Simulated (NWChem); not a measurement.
```json
[
 {"": "A", "SMILES": "ClC(Br)(Br)Br", "formula": "CBr3Cl", "geometry optimised at": "PBE0/def2-SVP"},
 {"": "B", "SMILES": "C[SiH](C)C", "formula": "C3H10Si", "geometry optimised at": "PBE0/def2-SVP"},
 {"": "C", "SMILES": "Br[SiH2]Br", "formula": "SiH2Br2", "geometry optimised at": "PBE0/def2-SVP"},
 {"": "D", "SMILES": "BrC(C)Br", "formula": "C2H4Br2", "geometry optimised at": "PBE0/def2-SVP"}
]
```

Problem. Rank by dipole moment, lowest first, as NWChem gives it at PBE0/def2-TZVPD.

Solution. A (0.07 D), B (0.58 D), C (1.09 D), D (1.99 D)
